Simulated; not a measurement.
Harmonic frequencies (cm⁻¹) at PBE0-D4/def2-TZVP from the program: 88, 108, 337, 346, 443, 508, 554, 674, 751, 867, 926, 933, 938, 2214, 2224, 2233, 2234, 2243.

Which molecule is it?
A. `N=C(Cl)C=S`
B. `F[C@@H]1[NH][Ge@@H]1[F]`
C. `BBC=N`
D. `[SiH3][SiH2]I`

D.

Wall times of runs on species here: PBE0-D4/def2-TZVP vibrational analysis (4 runs), 97 s to 2.7 min each. They ran on 2 to 4 threads of various Arm Neoverse processors. Shared hosts; development build.
